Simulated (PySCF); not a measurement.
## Spin-rotation constants: `C=C1[C@@H](F)C[C@@H]1F`, C5H6F2

Geometry:
```json
{"atom": "C1", "x (Å)": "1.866", "y (Å)": "-0.462", "z (Å)": "0.545"}
{"atom": "C2", "x (Å)": "0.638", "y (Å)": "-0.157", "z (Å)": "0.184"}
{"atom": "C3", "x (Å)": "-0.581", "y (Å)": "0.341", "z (Å)": "0.927"}
{"atom": "F4", "x (Å)": "-0.436", "y (Å)": "1.587", "z (Å)": "1.489"}
{"atom": "C5", "x (Å)": "-1.363", "y (Å)": "0.336", "z (Å)": "-0.399"}
{"atom": "C6", "x (Å)": "-0.107", "y (Å)": "-0.169", "z (Å)": "-1.132"}
{"atom": "F7", "x (Å)": "-0.249", "y (Å)": "-1.415", "z (Å)": "-1.696"}
{"atom": "H8", "x (Å)": "2.590", "y (Å)": "-0.815", "z (Å)": "-0.170"}
{"atom": "H9", "x (Å)": "2.189", "y (Å)": "-0.368", "z (Å)": "1.568"}
{"atom": "H10", "x (Å)": "-0.959", "y (Å)": "-0.313", "z (Å)": "1.719"}
{"atom": "H11", "x (Å)": "-1.698", "y (Å)": "1.322", "z (Å)": "-0.709"}
{"atom": "H12", "x (Å)": "-2.191", "y (Å)": "-0.367", "z (Å)": "-0.427"}
{"atom": "H13", "x (Å)": "0.295", "y (Å)": "0.480", "z (Å)": "-1.917"}
```

Theory: GIAO B3LYP/pcSseg-1 magnetisability, rotational g tensor and spin-rotation constants, non-relativistic, gas phase (PySCF 2.14.0). Geometry: GFN2-xTB.

Give the nuclear spin-rotation constants along the inertial axes (H = +C I·J) beside the isotropic shieldings.

Rotational constants 4.1360, 2.2797, 1.5913 GHz. A star marks the isotopologue with that one atom substituted, in its own axes.
| atom | isotope | Caa (kHz) | Cbb (kHz) | Ccc (kHz) | mean (kHz) | σ (ppm) |
| --- | --- | --- | --- | --- | --- | --- |
| F4 | 19F | 2.794 | 1.039 | 1.080 | 1.638 | 367.0 |
| F7 | 19F | 2.795 | 1.043 | 1.082 | 1.640 | 366.8 |
| H8 | 1H | 0.055 | -0.100 | -0.145 | -0.064 | 25.8 |
| H9 | 1H | 0.057 | -0.102 | -0.145 | -0.063 | 25.8 |
| H10 | 1H | -0.409 | -0.216 | 0.114 | -0.171 | 26.0 |
| H11 | 1H | -0.414 | -0.108 | -0.053 | -0.192 | 29.2 |
| H12 | 1H | -0.413 | -0.111 | -0.051 | -0.192 | 29.2 |
| H13 | 1H | -0.409 | -0.216 | 0.114 | -0.170 | 26.0 |
| C1 | 13C* | 1.726 | 0.760 | 0.296 | 0.927 | 54.2 |
| C2 | 13C* | 1.875 | 0.887 | 0.407 | 1.056 | 22.1 |
| C3 | 13C* | 1.006 | 0.625 | 0.419 | 0.684 | 89.7 |
| C5 | 13C* | 0.573 | 0.492 | 0.313 | 0.459 | 141.2 |

For the geometry as given, no vibrational averaging.

How do the rotational constants and the g tensor change when H8, H9, H10, H11, H12, H13 are replaced by deuterium?

Constants 3.3526, 2.1714, 1.4668 GHz; g -0.0166, -0.0287, -0.0155, against -0.0199, -0.0301, -0.0170 before.

Cost: the PySCF run behind this (13 atoms in its input) needed 16 s (wall time) on one thread of Intel Xeon 6975P-C, with a peak memory of 0.7 GiB. The host was shared with other jobs.
